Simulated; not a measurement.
Results of a calculation; reference values are marked as such.
Ionisation ladder of silver, from Ag to Ag21+. Each ion is in the ground configuration listed by NIST, and IE = E(next ion) - E(this ion). Code: a radial shooting solver on a logarithmic mesh with Libxc functionals. Model: scalar-relativistic Kohn-Sham, BLYP, spin-polarised, spherical densities, finite nucleus; open shells are filled with parallel spins first (spin-orbit coupling, left out, can overturn this in heavy ions); Fermi nuclear charge, rms radius 4.5454 fm.

species      configuration  E (hartree)  IE, Delta-SCF (eV)  -e(HOMO) (eV)     HOMO  <r> HOMO (bohr)  IE, NIST (eV)       kind  error (eV)
Ag           [Kr] 4d10 5s1  -5316.51296               8.002          4.677    5s up             3.13          7.576       exp.      +0.426
Ag+              [Kr] 4d10  -5316.21888              21.861         15.584       4d             1.39         21.484       exp.      +0.376
Ag2+              [Kr] 4d9  -5315.41552              35.481         28.424  4d down             1.32           34.8  semi-emp.      +0.681
Ag3+              [Kr] 4d8  -5314.11163              50.448         42.767  4d down             1.26             49     theory      +1.448
Ag4+              [Kr] 4d7  -5312.25770              66.536         58.328  4d down             1.21             65     theory      +1.536
Ag5+              [Kr] 4d6  -5309.81255              83.599         74.925  4d down             1.17             82     theory      +1.599
Ag6+              [Kr] 4d5  -5306.74033              106.72         97.261    4d up             1.12            106     theory        +0.7
Ag7+              [Kr] 4d4  -5302.81858              126.19         116.34    4d up             1.08            125     theory        +1.2
Ag8+              [Kr] 4d3  -5298.18123              146.40         136.20    4d up             1.06            145     theory        +1.3
Ag9+              [Kr] 4d2  -5292.80097              167.29         156.77    4d up             1.03            167     theory        +0.3
Ag10+             [Kr] 4d1  -5286.65315              188.77         177.97    4d up             1.01            188     theory        +0.8
Ag11+                 [Kr]  -5279.71610              273.01         261.09       4p            0.894          271.5  semi-emp.        +1.5
Ag12+    [Ar] 3d10 4s2 4p5  -5269.68327              297.14         285.13  4p down            0.881            294     theory        +3.1
Ag13+    [Ar] 3d10 4s2 4p4  -5258.76369              321.42         309.34  4p down            0.869            321     theory        +0.4
Ag14+    [Ar] 3d10 4s2 4p3  -5246.95161              353.13         340.33    4p up            0.855            347     theory        +6.1
Ag15+    [Ar] 3d10 4s2 4p2  -5233.97444              379.01         366.15    4p up            0.844            381     theory        -2.0
Ag16+    [Ar] 3d10 4s2 4p1  -5220.04598              404.82         392.07    4p up            0.834          408.4  semi-emp.        -3.6
Ag17+        [Ar] 3d10 4s2  -5205.16894              474.19         461.22       4s            0.794            469     theory        +5.2
Ag18+        [Ar] 3d10 4s1  -5187.74267              504.72         491.27    4s up            0.784          500.9  semi-emp.        +3.8
Ag19+            [Ar] 3d10  -5169.19458              887.35         856.29       3d            0.336            885     theory        +2.3
Ag20+             [Ar] 3d9  -5136.58512              950.86         919.13  3d down            0.330            946     theory        +4.9
Ag21+             [Ar] 3d8  -5101.64173              1015.7         983.33  3d down            0.326           1013     theory        +2.7

Reference values: NIST Atomic Spectra Database (exp. = measured, semi-emp. = semi-empirical, theory = theoretical value adopted there). The ionisation energy per charge of the ion left behind rises most, in proportion, at Ag19+ ([Ar] 3d10), from 26.564 to 44.367 eV. Against the entries that are not theoretical the mean signed error is +1.6 % and the largest +5.6 %. Open shells are spherical and high-spin; term and fine-structure splittings are not resolved.

Run times: 23 timed runs behind this needed 0.19 to 5.5 s of wall time each (median 0.25 s), on one thread (processor not recorded).
